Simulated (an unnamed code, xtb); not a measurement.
Pulling on the O4–H5 bond in H5InO2 (SMILES O.[OH][InH2]) (multiplicity 1 held, fragments rigid). Energies count from the point at 0.961 Å.
Geometry at that point (charge 0, multiplicity 1):
```xyz
8

In     0.4201    -0.2189    -0.1392
H      0.7427    -1.6827     0.6963
H      1.3773     0.9660    -0.9266
O     -1.5639    -0.0458    -0.7180
H     -2.0730    -0.8612    -0.7017
O     -0.7531     1.1936     1.4167
H     -1.4861     0.9747     0.7855
H     -0.6080     2.1458     1.3756
```

R- and RO- levels are restricted; in cc, def2 and unpolarised 6-31G sets they are followed outwards from rest. Unrestricted levels (U-) break spin symmetry where that is lower. Active spaces are followed from a long bond inwards. Curves can end on different states.

Correlated levels freeze the cores. Filled d and f shells under p-block atoms count as core.

Programs: unnamed code; xtb for the GFN methods. Values without a source in brackets are computed. In def2 rows elements past Kr take small-core potentials, without spin–orbit coupling. The GFN methods have no spin term and hold the electronic entropy of 300 K.

Energies in kcal/mol.

```json
[
 {"R (Å)": "0.769", "GFN2-xTB": "32.8", "R-HF/def2-SVP": "33.5", "U-HF/def2-SVP": "33.5", "U-MP2/def2-SVP": "38.4", "U-SCS-MP2/def2-SVP": "38.4", "FIC-MRCISD+Q on CASSCF(4,3)/def2-SVP": "37.8"},
 {"R (Å)": "0.865", "GFN2-xTB": "5.7", "R-HF/def2-SVP": "5.2", "U-HF/def2-SVP": "5.2", "U-MP2/def2-SVP": "7.7", "U-SCS-MP2/def2-SVP": "7.7", "FIC-MRCISD+Q on CASSCF(4,3)/def2-SVP": "7.4"},
 {"R (Å)": "0.961", "GFN2-xTB": "0.0", "R-HF/def2-SVP": "0.0", "U-HF/def2-SVP": "0.0", "U-MP2/def2-SVP": "0.0", "U-SCS-MP2/def2-SVP": "0.0", "FIC-MRCISD+Q on CASSCF(4,3)/def2-SVP": "0.0"},
 {"R (Å)": "1.058", "GFN2-xTB": "4.3", "R-HF/def2-SVP": "6.8", "U-HF/def2-SVP": "6.8", "U-MP2/def2-SVP": "4.4", "U-SCS-MP2/def2-SVP": "4.3", "FIC-MRCISD+Q on CASSCF(4,3)/def2-SVP": "4.5"},
 {"R (Å)": "1.154", "GFN2-xTB": "13.1", "R-HF/def2-SVP": "19.6", "U-HF/def2-SVP": "19.6", "U-MP2/def2-SVP": "14.8", "U-SCS-MP2/def2-SVP": "14.6", "FIC-MRCISD+Q on CASSCF(4,3)/def2-SVP": "14.8"},
 {"R (Å)": "1.298", "GFN2-xTB": "29.4", "R-HF/def2-SVP": "43.3", "U-HF/def2-SVP": "43.3", "U-MP2/def2-SVP": "34.9", "U-SCS-MP2/def2-SVP": "34.5", "FIC-MRCISD+Q on CASSCF(4,3)/def2-SVP": "34.3"},
 {"R (Å)": "1.442", "GFN2-xTB": "46.6", "R-HF/def2-SVP": "67.6", "U-HF/def2-SVP": "64.5", "U-MP2/def2-SVP": "70.7", "U-SCS-MP2/def2-SVP": "70.3", "FIC-MRCISD+Q on CASSCF(4,3)/def2-SVP": "53.8"},
 {"R (Å)": "1.682", "GFN2-xTB": "72.8", "R-HF/def2-SVP": "104.5", "U-HF/def2-SVP": "79.1", "U-MP2/def2-SVP": "103.8", "U-SCS-MP2/def2-SVP": "103.0", "FIC-MRCISD+Q on CASSCF(4,3)/def2-SVP": "80.2"},
 {"R (Å)": "1.923", "GFN2-xTB": "93.9", "R-HF/def2-SVP": "135.1", "U-HF/def2-SVP": "83.4", "U-MP2/def2-SVP": "114.3", "U-SCS-MP2/def2-SVP": "113.1", "FIC-MRCISD+Q on CASSCF(4,3)/def2-SVP": "97.3"},
 {"R (Å)": "2.211", "GFN2-xTB": "112.4", "R-HF/def2-SVP": "164.3", "U-HF/def2-SVP": "84.7", "U-MP2/def2-SVP": "118.2", "U-SCS-MP2/def2-SVP": "116.7", "FIC-MRCISD+Q on CASSCF(4,3)/def2-SVP": "108.0"},
 {"R (Å)": "2.596", "GFN2-xTB": "128.1", "R-HF/def2-SVP": "193.0", "U-HF/def2-SVP": "84.8", "U-MP2/def2-SVP": "119.3", "U-SCS-MP2/def2-SVP": "117.8", "FIC-MRCISD+Q on CASSCF(4,3)/def2-SVP": "113.1"},
 {"R (Å)": "3.076", "GFN2-xTB": "138.7", "R-HF/def2-SVP": "217.4", "U-HF/def2-SVP": "84.8", "U-MP2/def2-SVP": "119.6", "U-SCS-MP2/def2-SVP": "118.0", "FIC-MRCISD+Q on CASSCF(4,3)/def2-SVP": "114.6"}
]
```

Doubts at one or more of the structures used: a restricted determinant that unrestricted orbitals would lower (R-HF/def2-SVP); a spin-contaminated determinant (U-HF/def2-SVP, U-MP2/def2-SVP, U-SCS-MP2/def2-SVP); active orbitals that take no part (FIC-MRCISD+Q on CASSCF(4,3)/def2-SVP).
